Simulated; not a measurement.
The gradient vanishes at this geometry of PbF3 (point group D3h).

```xyz
4

Pb     0.0000     0.0000     0.0000
F      2.0879     0.0000     0.0000
F     -1.0439     1.8083     0.0000
F     -1.0439    -1.8083     0.0000
```
Charge 0, spin multiplicity 2.

Question: A frequency calculation with B3LYP (VWN5)-D3(BJ)/def2-TZVP with def2 ECPs, unrestricted follows. What does it show?

Answer: First-order saddle, 98i cm⁻¹. Modes (cm⁻¹): 98i, 63, 63, 454, 454, 458. The lowest imaginary mode moves mainly F2, F3, F4. Stepping along it and relaxing lowers the energy by 18.90 kJ/mol: the bonds are kept, in a shape that is pyramidal, angles summing to 324° (that point against this one: sorted bond angles differing by up to 12°), and the point group is then C3v (minimum). The finite-difference Hessian keeps the D3 coordination weights fixed. At the final point <S²> = 0.76. Spin–orbit coupling is left out, which matters for heavy atoms.
